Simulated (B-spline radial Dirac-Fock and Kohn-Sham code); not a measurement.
# Form factor and incoherent scattering function of Tm²³⁺

System: the Tm²³⁺ ion in the configuration [Kr] 4d10.

Model: relativistic Hartree-Fock (Dirac-Fock) wave functions, averaged over the configuration. Program: a radial atomic solver. f₀ is the Fourier transform of the spherical electron density, S the Waller-Hartree incoherent function, and s = sin θ/λ. The electron scattering factor follows from the Mott-Bethe formula f_e = 0.023934 Å⁻¹·(Z − f₀)/s².

| s (Å⁻¹) | f₀ | S | f_e (Å) |
| --- | --- | --- | --- |
| 0 | 46.000 | 0.000 | – |
| 0.04 | 45.928 | 0.059 | 345.121 |
| 0.05 | 45.888 | 0.092 | 221.262 |
| 0.07 | 45.782 | 0.180 | 113.410 |
| 0.09 | 45.640 | 0.297 | 69.025 |
| 0.11 | 45.464 | 0.441 | 46.555 |
| 0.14 | 45.137 | 0.707 | 29.140 |
| 0.18 | 44.587 | 1.148 | 18.034 |
| 0.23 | 43.731 | 1.825 | 11.433 |
| 0.3 | 42.250 | 2.962 | 7.114 |
| 0.38 | 40.230 | 4.451 | 4.769 |
| 0.48 | 37.370 | 6.458 | 3.286 |
| 0.62 | 33.112 | 9.295 | 2.234 |
| 0.79 | 28.181 | 12.548 | 1.565 |
| 1.02 | 22.798 | 16.538 | 1.063 |
| 1.3 | 18.513 | 20.801 | 0.715 |
| 1.67 | 15.233 | 25.279 | 0.461 |
| 2.14 | 12.188 | 29.248 | 0.297 |
| 2.74 | 8.817 | 32.745 | 0.192 |
| 3.51 | 6.131 | 35.934 | 0.122 |
| 4.5 | 4.702 | 38.783 | 0.076 |
| 5.77 | 3.663 | 41.185 | 0.047 |
| 7.39 | 2.540 | 42.960 | 0.029 |

f₀ starts at the number of electrons, 46, and has fallen to half at s ≈ 1.01 Å⁻¹. The sum of ⟨r²⟩ over the electrons is 6.071 bohr². For an ion f_e diverges as s goes to zero, because of the net charge.

Values without a named source are computed, but for edge energies of neutral atoms, which are taken from tables.
